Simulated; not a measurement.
`CO[SiH](O)F` + `C#[C][SnH2][Cl]` → `C#C[SiH](F)OC` + `[OH][SnH2][Cl]`  (redistribution)

Computed with an electronic-structure code on PBE0-D4/def2-TZVP structures; ΔE is electronic, products minus reactants. CCSD(T)/CBS is the MP2 limit (def2-TZVPP, def2-QZVPP) plus CCSD(T) − MP2 in def2-TZVPP, frozen cores. Functionals use def2-TZVPP. HSE06 is defined as in plane-wave codes. def2 core potentials past Kr. For Sn outer-core shells are correlated without core-valence functions, which leaves a few kJ/mol of doubt a bond. Each species was taken in one conformer, which may not be the lowest.

```
             level  ΔE (kcal/mol)  difference from CCSD(T)/CBS
         revPBE-D4           12.5                         -3.6
            B97M-V           14.3                         -1.8
        r2SCANh-D4           15.6                         -0.5
          BHLYP-D4           17.1                          1.0
           ωB97M-V           16.4                          0.3
               PBE           13.1                         -3.0
            revPBE           12.7                         -3.4
            r2SCAN           14.9                         -1.2
              PBE0           15.5                         -0.6
           r2SCANh           15.7                         -0.4
             HSE06           15.5                         -0.6
         CAM-B3LYP           16.2                          0.1
           LC-ωPBE           16.4                          0.3
     HF/def2-TZVPP           19.1                          3.0
    MP2/def2-QZVPP           16.7                          0.6
SCS-MP2/def2-QZVPP           16.5                          0.4
       CCSD(T)/CBS           16.1                            0
```

Largest T1 diagnostic among the species: 0.013.

From r2SCAN to r2SCAN0 (25 % exact exchange), in def2-TZVPP and without D4, ΔE moves by +1.9 kcal/mol. In def2-TZVPP, CCSD(T) changes the Hartree–Fock value by −1.4 kcal/mol (the triples alone add −0.5 kcal/mol) and MP2 changes it by −1.4 kcal/mol.

CCSD(T)/CBS has its own doubt, a few kJ/mol and more with outer-core shells, so smaller differences from it don't rank the levels.

Wall-clock times of runs on species here (6 to 11 atoms): revPBE-D4/def2-TZVPP single point (4 runs), 1.4 to 4.6 s each; PBE0-D4/def2-TZVPP single point (4 runs), 1.9 to 8.5 s each; r2SCANh-D4/def2-TZVPP single point (4 runs), 3.3 to 11 s each; wB97M-V/def2-TZVPP single point (4 runs), 8 to 19 s each; PBE0-D4/def2-TZVP relaxation (4 runs), 21 to 58 s each; PBE0-D4/def2-TZVP vibrational analysis (3 runs), 67 s to 3.2 min each. They ran on 2 to 4 threads of Arm Neoverse V1 (where recorded). Some hosts were shared with other jobs. The program was a development build.
